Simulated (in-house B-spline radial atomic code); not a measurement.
**wB97X excitations of the radon ion Rn⁸⁺**

Method: wB97X. Computed with a B-spline radial code for spherical atoms: linear response of the closed shell [Xe] 4f14 5d10 with the functional's adiabatic kernel; scalar-relativistic (spin-free one-electron X2C), finite nucleus, no spin-orbit coupling, no double excitations, S, P, D and F terms only; shells from n = 3 respond. Only terms of natural parity with L up to 3 were computed.

Spin-orbit coupling is strong here, so these LS terms don't match observed levels.

Command:
```bash
python run_td.py task.json out
```
Settings (radii: box in bohr, nucleus in fm):
```
Z                        86
electrons                78
configuration            [Xe] 4f14 5d10
hamiltonian              x2c
method                   wb97x
box_radius               11.59
rms_radius               5.6915
intervals                68
```

Cost of the run: 5.1 s on 1 thread of AMD EPYC 9R14 (Zen 4), on a shared host.

The lowest states, in the order of their Tamm-Dancoff energies; the method's threshold (minus the highest occupied level) is 151.76 eV. Labels give the largest channel, * marks a mixed state, and oscillator strengths are full-response dipole values. Semilocal kernels can invert the small singlet-triplet splittings of Rydberg terms. Energies in eV:

```csv
state,full response,Tamm-Dancoff,oscillator strength
5d → 6s 3D,35.76,35.79,-
5d → 6s 1D,?,?,-
5d → 6p 3P,?,?,-
5d → 6p 3F,56.83,56.86,-
5d → 6p 1F,57.13,57.16,-
5d → 6p 1P,58.28,58.38,1.31
5d → 5f 3P,71.42,71.48,-
5d → 5f 3F,72.64,72.67,-
5d → 5f 1F,74.60,74.66,-
5d → 6d 3S,80.83,80.88,-
5d → 6d 3D,81.85,81.87,-
5d → 6d 1D,82.23,82.26,-
5d → 5f 1P,84.55,86.08,8.31
5d → 6d 1S,86.14,86.58,-
5d → 7s 3D,87.99,88.00,-
5d → 7s 1D,88.36,88.37,-
```

(1) Where does 5d → 6s 1D lie?

(2) Where does 5d → 6p 3P lie?

(3) How large is the singlet-triplet splitting of 5d → 6s (D terms) in Tamm-Dancoff?

(4) What polarisabilities and dispersion coefficient does the method give?

Results:

(1) At 36.80 eV in full response, 36.83 eV in Tamm-Dancoff.

(2) At 56.52 eV in full response, 56.56 eV in Tamm-Dancoff.

(3) 1.04 eV, from the unrounded values.

(4) Dipole 1.515 bohr³, quadrupole 2.289 bohr⁵, C6 5.723 hartree·bohr⁶ for two such species.
